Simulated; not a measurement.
Reaction (cleavage of the Si–B bond): `BCB(N)[SiH3]` + `[OH][Mg][F]` → `[F][Mg][O][SiH3]` + `BCBN`

Computed with an electronic-structure code on PBE0-D4/def2-TZVP structures; ΔE is electronic, products minus reactants. CCSD(T)/CBS is the MP2 limit (def2-TZVPP, def2-QZVPP) plus CCSD(T) − MP2 in def2-TZVPP, frozen cores. For Mg outer-core shells are correlated without core-valence functions, which leaves a few kJ/mol of doubt a bond. One conformer a species, not always the lowest.

```tsv
species	CCSD(T)/CBS(def2) energy (Eh)
`BCB(N)[SiH3]`	-436.86385
`[OH][Mg][F]`	-375.57775
`[F][Mg][O][SiH3]`	-665.90405
`BCBN`	-146.59023
```

(1) Work out ΔE.

Largest T1 diagnostic among the species: 0.013.

## Answers

(1) ΔE = (-665.90405) + (-146.59023) − (-436.86385) − (-375.57775) = -0.05268 Eh = -138.3 kJ/mol.

From BLYP to BHLYP (50 % exact exchange), in def2-TZVPP and without D4, ΔE moves by −16.3 kJ/mol. Leaving LDA and LC-ωPBE aside and taking each functional with its dispersion term where it has one, the values, not all of them listed here, spread over 36.7 kJ/mol, from BHLYP-D4 to revPBE-D4. LDA lies +5.5 kJ/mol from PBE without D4.

Wall-clock times of runs on species here (4 to 14 atoms): revPBE-D4/def2-TZVPP single point (4 runs), 0.5 to 2.5 s each; PBE0-D4/def2-TZVP vibrational analysis (4 runs), 8 s to 2.4 min each. They ran on 2 to 4 threads of Arm Neoverse V1 or Intel Xeon Platinum 8581C (where recorded). Some hosts were shared, so the times are rough. The program was a development build.
